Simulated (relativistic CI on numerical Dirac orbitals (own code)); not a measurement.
## Mc XXIII: computed level list

These numbers are calculated, not measured: Dirac-Coulomb-Breit CI, separate exchange-only KLI orbitals for each configuration, model QED (radiative potential, 1s self-energy scaled to tabulated hydrogen-like ionisation energies up to Z = 110 and extrapolated), unscaled Slater integrals (own radial code, finite nucleus).

CI space (outside the closed core [Xe] 4f14 5d10 6p6): 5f7 6s2, 5f9, 5f8 6s, 5f8 7s, 5f5 6s2 7s2, 5f7 7s2. Levels of other configurations are missing.

The lowest level is 5f7 6s2 4D°_7/2, with 21 % of that term; Hund's rules for 5f7 6s2 give 8S° with J = 7/2, of which the calculation keeps J, while another term leads.

```csv
No.,Configuration,Term,J,E (cm⁻¹),%,Landé g,Lifetime (s),jj configuration (%)
1,5f7 6s2,4D°,7/2,0.0,21,1.384,,5f7/2 (81)
2,5f7 6s2,8S°,7/2,46086.7,27,1.296,1.83e-04,5f5/2^5 5f7/2^2 (66)
3,5f7 6s2,4D°,5/2,71686.3,20,1.270,9.39e-05,5f5/2^5 5f7/2^2 (92)
4,5f7 6s2,4H°,9/2,73006.8,23,1.135,1.99e-04,5f5/2^5 5f7/2^2 (96)
5,5f7 6s2,4K°,17/2,81911.7,31,1.102,,5f5/2^5 5f7/2^2 (94)
6,5f7 6s2,4H°,7/2,85285.9,14,1.170,4.29e-04,5f5/2^5 5f7/2^2 (76)
7,5f7 6s2,4H°,11/2,88273.7,17,1.092,1.46e-02,5f5/2^5 5f7/2^2 (89)
8,5f7 6s2,6P°,3/2,90525.6,24,1.762,5.43e-03,5f5/2^5 5f7/2^2 (76)
9,5f7 6s2,4H°,13/2,92173.4,20,1.084,1.05e+00,5f5/2^5 5f7/2^2 (90)
10,5f7 6s2,4G°,9/2,96364.8,15,1.128,1.45e-03,5f5/2^5 5f7/2^2 (89)
11,5f7 6s2,4K°,15/2,100982.0,22,1.121,9.76e-03,5f5/2^5 5f7/2^2 (81)
12,5f7 6s2,4D°,5/2,108900.3,19,1.095,4.75e-04,5f5/2^5 5f7/2^2 (77)
13,5f7 6s2,4H°,11/2,109357.7,20,1.158,5.28e-03,5f5/2^5 5f7/2^2 (85)
14,5f7 6s2,8S°,7/2,111979.0,21,1.258,7.99e-05,5f5/2^4 5f7/2^3 (53)
15,5f7 6s2,4H°,13/2,117067.1,20,1.131,9.71e-03,5f5/2^5 5f7/2^2 (86)
16,5f7 6s2,4G°,7/2,121174.2,19,1.067,4.85e-04,5f5/2^5 5f7/2^2 (78)
17,5f7 6s2,4D°,3/2,121353.8,30,0.849,1.12e-03,5f5/2^5 5f7/2^2 (71)
18,5f7 6s2,6D°,9/2,130274.9,24,1.181,1.34e-04,5f5/2^4 5f7/2^3 (80)
19,5f7 6s2,4D°,1/2,130544.1,58,0.298,3.82e-02,5f5/2^5 5f7/2^2 (74)
20,5f7 6s2,2G°,9/2,134688.9,20,1.052,4.83e-04,5f5/2^5 5f7/2^2 (67)
21,5f7 6s2,6I°,17/2,138145.6,35,1.070,1.59e-04,5f5/2^4 5f7/2^3 (91)
22,5f7 6s2,6P°,5/2,138176.0,37,1.308,5.83e-05,5f5/2^4 5f7/2^3 (79)
23,5f7 6s2,6I°,11/2,140405.8,38,1.119,1.58e-04,5f5/2^4 5f7/2^3 (86)
24,5f7 6s2,6D°,7/2,142291.6,28,1.095,9.96e-05,5f5/2^4 5f7/2^3 (80)
25,5f7 6s2,6I°,13/2,145822.8,42,1.108,2.26e-04,5f5/2^4 5f7/2^3 (80)
26,5f7 6s2,6I°,15/2,147602.0,34,1.116,2.16e-04,5f5/2^4 5f7/2^3 (76)
27,5f7 6s2,6D°,3/2,148031.1,19,1.373,7.61e-05,5f5/2^4 5f7/2^3 (89)
28,5f7 6s2,6D°,1/2,150195.5,56,2.183,1.13e-04,5f5/2^4 5f7/2^3 (81)
29,5f7 6s2,2F°,5/2,150383.9,31,0.847,6.08e-04,5f5/2^5 5f7/2^2 (49)
30,5f7 6s2,4N°,19/2,154902.1,33,1.049,3.30e-04,5f5/2^4 5f7/2^3 (98)
```

Energies count from the lowest computed level; ° marks odd parity; lifetimes are radiative, by E1, M1, E2, M2 decay to levels of this space only; some are left blank where a channel outside the calculation adds to the decay or the decay crosses a small, uncertain gap. Filled j subshells are mostly left out of the jj labels.

The mean weight of the leading LS term, summed over parents, in these 30 levels is 27 %, and that of the leading jj configuration (from the same eigenvectors) 80 %, so jj coupling describes them better and the LS labels are nominal.

At this charge energies of transitions that change n are usually good to better than 1 %, and those within a shell (Δn = 0) to a few per cent. Terms inside the open d or f shell come out 10 to 20 % too wide with unscaled integrals.

LS names give the leading component of a level, which can be under half, so a name can repeat, a term be missing and a line seem to break the LS rules.

The run behind this took 1.9 s of wall time on one thread (processor not recorded).
